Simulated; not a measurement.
C2H5BClF can be A, `BC(C)(F)Cl`, or B, `CB(Cl)CF`.

Calculated with an electronic-structure code (gas phase, PBE0-D4/def2-TZVP geometries, no zero-point term in ΔE). CBS: MP2 limit from def2 TZ/QZ plus the TZ coupled-cluster correction, frozen cores. Functionals use def2-TZVPP. B3LYP here is the variant with VWN-RPA as its local correlation; programs differ in this. One conformer a species, not always the lowest. Close contacts that the SMILES don't draw, and that count in the energies: Cl···B 2.08 Å in `BC(C)(F)Cl`.

A:

Z-matrix (Å, degrees):
```
B
Cl 1 2.083
C 1 1.553 2 62.8
H 1 1.193 2 107.1 3 -113.0
H 1 1.191 2 108.2 3 112.9
C 3 1.487 1 127.0 2 -101.2
F 3 1.338 1 119.0 2 100.6
H 6 1.094 3 107.2 1 -90.9
H 6 1.088 3 110.6 1 27.5
H 6 1.091 3 111.5 1 150.5
```

B:

```xyz
10

C    -0.098   -1.249   -0.623
B    -0.509    0.173   -0.170
Cl   -2.052    0.884   -0.635
C     0.401    1.092    0.716
F     1.607    0.494    1.054
H     0.791   -1.167   -1.260
H     0.232   -1.834    0.241
H    -0.871   -1.793   -1.164
H    -0.119    1.366    1.644
H     0.618    2.035    0.197
```

Q: Which isomer does CCSD(T)/CBS put lower? Give the gap. (Estimate.)

A: The calculation gave: B, by 175.6 kJ/mol.

Q: Give E(B) − E(A) in kJ/mol with LDA (SPW92), CCSD/def2-TZVPP, HF/def2-TZVPP, BLYP-D4, PBE-D4, B3LYP-D4, B2PLYP. (An estimate is asked.)

A: the program gave: LDA (SPW92) -152.7, CCSD/def2-TZVPP -182.9, HF/def2-TZVPP -201.1, BLYP-D4 -164.7, PBE-D4 -159.9, B3LYP-D4 -174.2, B2PLYP -176.8. None reverses the order clearly.

Q: Does the order hold for the free energy at 298.15 K (harmonic terms from PBE0-D4)? (Estimate.)

A: The calculation gave: Yes: G(B) − G(A) = -177.6 kJ/mol, for one conformer each. Modes under 60 cm⁻¹, often nearly free rotors, make the harmonic entropy too high.

Largest T1 diagnostic: 0.012.

Leaving LDA and LC-ωPBE aside and taking each functional with its dispersion term where it has one, the values, not all of them listed here, spread over 28.1 kJ/mol, from BHLYP-D4 to revPBE-D4. LDA lies +8.8 kJ/mol from PBE without D4. From PBE to PBE0 (25 % exact exchange), in def2-TZVPP and without D4, E(B) − E(A) moves by −10.7 kJ/mol.

Wall-clock times of runs on species here (10 atoms): revPBE-D4/def2-TZVPP single point (2 runs), 1.4 to 1.5 s each; LC-wPBE/def2-TZVPP single point (2 runs), 1.9 s each; BHLYP-D4/def2-TZVPP single point (2 runs), 1.9 to 2.3 s each; PBE0-D4/def2-TZVPP single point (2 runs), 2.1 to 2.4 s each; PBE0-D4/def2-TZVP relaxation (2 runs), 29 to 60 s each; PBE0-D4/def2-TZVP vibrational analysis (2 runs), 1.8 to 2.3 min each. They ran on 4 threads of Arm Neoverse V2 or Intel Xeon Platinum 8488C (where recorded). Some hosts were shared with other jobs. The program was a development build.
